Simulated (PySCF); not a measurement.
Spectra and structures to be paired. Computed, not measured: PySCF, TDDFT B3LYP/def2-SVPD, vertical, gas phase, core orbitals frozen in the response. Geometries: PBE0-D3(BJ)/def2-SVP; one conformer of each isolated species. Triplets are in the Tamm–Dancoff approximation. Relativistic effects are left out although some hold elements past zinc.

A. `F[C@H]1C[CH2][GeH2][CH2]1`
B. `CCO[BH2-][PH3+]`
C. `C=C[SiH2]C[SiH2]Br`
D. `CN[C@H]1C=NCC1`
E. `[H][Ge]([H])([CH3])[c]1ccccc1`

Lowest singlet levels (six at most, fewer where fewer were computed) with oscillator strengths:

1. 7.09 eV (f 0.001); 7.48 eV (f 0.045); 7.63 eV (f 0.095); 7.80 eV (f 0.010); 7.92 eV (f 0.121); 8.05 eV (f 0.033)
2. 4.59 eV (f 0.011); 5.64 eV (f 0.002); 5.86 eV (f 0.035); 6.17 eV (f 0.008); 6.30 eV (f 0.003); 6.79 eV (f 0.004); T1 4.01 eV
3. 5.31 eV (f 0.001); 5.38 eV (f 0.001); 5.76 eV (f 0.027); 6.04 eV (f 0.019); 6.59 eV (f 0.001); 6.63 eV (f 0.020)
4. 6.40 eV (f 0.007); 6.48 eV (f 0.008); 6.56 eV (f 0.002); 6.68 eV (f 0.019); 6.72 eV (f 0.189); 6.74 eV (f 0.045); T1 4.27 eV
5. 5.28 eV (f 0.000); 5.87 eV (f 0.085); 6.40 eV (f 0.009); 6.51 eV (f 0.000); 6.54 eV (f 0.174); 6.60 eV (f 0.105); T1 4.09 eV

Question: Match each spectrum to its molecule.

Answer: 1 = A, 2 = D, 3 = B, 4 = C, 5 = E.
- A: S1 at 7.09 eV, HOMO→LUMO (99%); Löwdin shares by element: HOMO carbon 54% or more, germanium 23% (atoms not listed hold the other 23%); LUMO germanium 27%, hydrogen 15% or more, carbon 9% or more (atoms not listed hold the other 50%); HOMO -7.86 and LUMO 0.13 eV.
- B: S1 at 5.31 eV, HOMO→LUMO+1 (88%), HOMO→LUMO (11%); Löwdin shares by element: HOMO oxygen 51%, boron 13%, carbon 9% or more, hydrogen 8% or more (atoms not listed hold the other 19%); LUMO hydrogen 36% or more, phosphorus 30%, boron 13% (atoms not listed hold the other 21%); HOMO -6.35 and LUMO -0.18 eV.
- C: S1 at 6.40 eV, HOMO-1→LUMO (56%), HOMO→LUMO (20%), HOMO-1→LUMO+1 (9%); Löwdin shares by element: HOMO carbon 67% or more, silicon 7% or more, bromine 6% (atoms not listed hold the other 21%); LUMO carbon 61% or more, silicon 9% or more, hydrogen 5% or more (atoms not listed hold the other 26%); HOMO -7.72 and LUMO -0.81 eV.
- D: S1 at 4.59 eV, HOMO→LUMO (95%); Löwdin shares by element: HOMO nitrogen 60%, carbon 16% or more (atoms not listed hold the other 24%); LUMO carbon 37% or more, nitrogen 34% or more, hydrogen 6% or more (atoms not listed hold the other 23%); HOMO -6.18 and LUMO -0.46 eV.
- E: S1 at 5.28 eV, HOMO-1→LUMO (51%), HOMO→LUMO+1 (48%); Löwdin shares by element: HOMO carbon 66% or more (atoms not listed hold the other 34%); LUMO carbon 63% or more (atoms not listed hold the other 37%); HOMO -7.05 and LUMO -0.73 eV.
B and E have S1 within 0.03 eV of each other; their strongest listed levels stand at 5.76 eV (f 0.027) and 6.54 eV (f 0.174).

Run times: 5 timed runs behind this (TDDFT B3LYP/def2-SVPD; inputs of 15 to 18 atoms) took 27 s to 4.3 min of wall time each (median 2.1 min), on one thread of AMD EPYC or Intel Xeon Platinum 8259CL (where recorded). Some hosts were shared with other jobs, which can slow a run.
